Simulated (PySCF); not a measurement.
Species: C3H10OSSi2.
Atom-mapped SMILES: `[CH3:1][O:2][CH2:3][Si@H:4]1[CH2:5][S:6][SiH2:7]1`

Cartesian coordinates in Å at the GFN2-xTB level; atoms count from 1:
```
atom  x, y, z in Å
C1    -3.0326    0.7032   -0.0010
O2    -1.6908    0.5598    0.3884
C3    -0.9752   -0.3742   -0.3948
Si4    0.7532   -0.3954    0.4090
C5     2.0300   -1.4900   -0.5386
S6     3.4394   -0.3280   -0.8083
Si7    2.2614    1.3177   -0.0234
H8    -3.5701   -0.2505    0.0741
H9    -3.4823    1.4278    0.6749
H10   -3.1084    1.0682   -1.0332
H11   -1.4656   -1.3568   -0.3561
H12   -0.9643   -0.0615   -1.4481
H13    0.5941   -0.8819    1.7875
H14    1.7131   -1.8501   -1.5152
H15    2.4122   -2.3393    0.0204
H16    3.0215    1.9576    1.0467
H17    2.0573    2.3055   -1.0840
```

Probes without a nucleus sit at each ring's centroid and 1 Å off its mean plane on both sides; NICS is minus the shielding there, NICSzz its component along the normal. Level: GIAO PBE0/pcSseg-1 (PySCF, non-relativistic, gas phase) on the GFN2-xTB geometry, one conformer.

Ring bond lengths (Å), with Mayer bond orders in brackets: Si4–C5 1.930 (0.84), C5–S6 1.846 (0.99), S6–Si7 2.171 (0.98), Si7–Si4 2.323 (0.93).

Give the NICS values of each ring in ppm.

```json
{"ring": "Si4–C5–S6–Si7", "type": "4-membered ring with S and 2 Si; formal bonds all single", "NICS(0)": "-0.2", "NICS(1), two faces": "-0.1 / -0.8", "NICS(1)zz, two faces": "8.9 / 7.8", "rms pucker (Å)": "0.05", "centre to ring atoms, mean (Å)": "1.46"}
```

What do they say, and how far can they be read as aromaticity?

- Si4–C5–S6–Si7: mean NICS(1)zz 8.3 ppm, deshielded. Si4, C5, Si7 have four or more neighbours, so the value isn't read as a sign of a π ring current.

What field does 1 T along the ring normal induce along that normal at the first NICS(1) probe listed for ring Si4–C5–S6–Si7, 1 Å off the ring?

NICSzz × B0 = 8.9 ppm × 1 T = 9 μT, along the applied field.

How shielded are the nuclei of the rings and their hydrogens (means over atoms taken as equivalent)?

```tsv
atoms	environment	σ isotropic (ppm)	principal values of the symmetric part, first atom (ppm)
Si4	SiH silicon	360.5	303.6, 368.2, 409.6
C5	sp3 carbon bound to sulfur	170.1	144.8, 167.9, 197.7
S6	sulfur bonded to C and Si	666.7	438.6, 664.8, 896.5
Si7	SiH2 silicon	375.1	332.1, 338.3, 454.9
H13	Si–H hydrogen	26.40	23.2, 25.8, 30.2
H14	methylene hydrogen	29.31	24.9, 27.6, 35.4
H15	methylene hydrogen	29.31	24.3, 27.4, 36.2
H16	Si–H hydrogen	26.38	22.8, 24.6, 31.8
H17	Si–H hydrogen	26.29	23.2, 24.3, 31.4
```

Time: 50 s; peak memory 0.84 GiB. Hardware: one thread of an Arm Neoverse V1, no GPU, on a shared host. This is the whole shielding run at PBE0/pcSseg-1, SCF included.
